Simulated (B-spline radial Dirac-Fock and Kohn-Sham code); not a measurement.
# EELS cross sections of the Bh M3 edge

System: the Bh atom in the configuration [Rn] 5f14 6d5 7s2 (predicted ground configuration). Calculated with a radial B-spline solver, using the first Born approximation with generalised oscillator strengths from a Dirac-Hartree-Slater potential (longitudinal and transverse terms; continuum final states only, so no white lines or fine structure). The edge is taken at 6507.9 eV (orbital energy of the model).

Edge shape dσ/dE in barn per eV:

```csv
E − edge (eV),"100 kV, 5 mrad","200 kV, 10 mrad","300 kV, 5 mrad"
1,0.000802,0.00692,0.00313
3,0.000857,0.00740,0.00335
6,0.000912,0.00787,0.00356
10,0.000968,0.00833,0.00377
15,0.00102,0.00873,0.00394
20,0.00104,0.00894,0.00402
30,0.00105,0.00894,0.00402
40,0.00103,0.00877,0.00394
50,0.00102,0.00863,0.00387
65,0.00100,0.00853,0.00382
80,0.000997,0.00847,0.00379
100,0.000984,0.00837,0.00375
125,0.000964,0.00820,0.00367
150,0.000947,0.00806,0.00360
200,0.000916,0.00781,0.00349
250,0.000883,0.00754,0.00336
300,0.000853,0.00730,0.00325
```

For the first setting the maximum lies 30 eV above the edge. The intensity 300 eV above the edge is 81 % of the maximum.
